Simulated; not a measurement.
Reactions of `C=N[SiH2]F`.

Calculated with an electronic-structure code (gas phase, PBE0-D4/def2-TZVP geometries, no zero-point term in ΔE). CCSD(T)/CBS is the MP2 limit (def2-TZVPP, def2-QZVPP) plus CCSD(T) − MP2 in def2-TZVPP, frozen cores. This one scheme is used for every species. DFT in def2-TZVPP. For Br outer-core shells are correlated without core-valence functions, which leaves a few kJ/mol of doubt a bond. Scalar relativity is left out up to krypton. Each species was taken in one conformer, which may not be the lowest.

| reaction | PBE0-D4 (eV) | PBE-D4 (eV) | CCSD(T)/CBS(def2) (eV) |
| --- | --- | --- | --- |
| `C=N[SiH2]F` + `OCF` → `FC[SiH2]F` + `C=NO` | 1.95 | 1.80 | 2.05 |
| `C=N[SiH2]F` + `N=C1OB1Br` → `C=N[SiH2]Br` + `N=C1OB1F` | -0.10 | -0.08 | -0.02 |
| `C=N[SiH2]F` + `C[SiH](N)CS` → `C=N[SiH2]N` + `C[SiH](F)CS` | 0.01 | 0.02 | 0.00 |
| `C=N[SiH2]F` + propene → `C=CC[SiH2]F` + `C=N` | 0.49 | 0.48 | 0.51 |

Largest T1 diagnostic: 0.016, for `N=C1OB1F`.

Wall-clock times of runs on species here: PBE0-D4/def2-TZVP vibrational analysis (11 runs), 11 s to 2.3 min each. They ran on 2 to 4 threads of various AMD EPYC, Arm Neoverse and Intel Xeon processors (where recorded), plus one NVIDIA H100 GPU for one of the runs. Some shared hosts and GPUs; development build.
